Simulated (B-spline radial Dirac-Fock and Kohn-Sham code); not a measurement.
Md²⁺: non-radiative channels of the N3 vacancy

System: Md²⁺, configuration [Rn] 5f13, inside a Watson sphere of charge -2 and radius 3 Å (a model of the Madelung potential; inside it an electron's potential energy is raised by 9.6 eV).

Input of the calculation (task.json; shells as n, l, electrons):

```json
{"items": [{
  "Z": 101,
  "q": 2,
  "cfg": [[1, 0, 2], [2, 0, 2], [2, 1, 6], [3, 0, 2], [3, 1, 6], [3, 2, 10], [4, 0, 2], [4, 1, 6], [4, 2, 10], [4, 3, 14], [5, 0, 2], [5, 1, 6], [5, 2, 10], [5, 3, 13], [6, 0, 2], [6, 1, 6]],
  "A": 258,
  "rrms": 5.8921,
  "watson": [-2, 3.0],
  "do": ["binding", "quiet", "decay"],
  "holes": ["K", "L1", "L2", "L3", "M1", "M2", "M3", "M4", "M5", "N1", "N2", "N3", "N4", "N5", "N6", "N7"]
}]}
```

Launch: `python xray_run.py task.json out`

Calculated with a radial finite-basis atomic code, using a relativistic independent-particle model: LDA orbitals of the hole state, radiative multipoles to third order, Auger rates from the Coulomb interaction with a continuum orbital, Dirac-Fock energies. Kinetic energies are configuration averages from the vacuum level; the two-hole energies are estimated from single-hole states.

| transition | kinetic energy (eV) | width (meV) | share (%) |
| --- | --- | --- | --- |
| N3-N5O3 | 68.61 | 1420 | 15.0 |
| N3-N4O5 | 141.9 | 309 | 3.2 |
| N3-N5O4 | 196.4 | 1320 | 13.8 |
| N3-N5O5 | 212.6 | 1560 | 16.4 |
| N3-N5P1 | 297.0 | 245 | 2.6 |
| N3-N7O1 | – | 284 | 3.0 |
| N3-N5P2 | 325.7 | 223 | 2.3 |
| N3-N5O7 | 357.8 | 240 | 2.5 |
| N3-N6O3 | – | 551 | 5.8 |
| N3-N7O3 | – | 667 | 7.0 |

A dash stands for an energy that rests on an unreliable hole state.

Coster-Kronig rates are the weakest part of this model and often come out 1.5 to 2.5 times too large. The listed channels hold 72 % of the non-radiative rate. Summed by principal shells, of 9.51 eV in all: NNO 80.8 %, NNP 10.3 %, NOO 7.2 %, NOP 1.0 %, NNN 0.7 %.
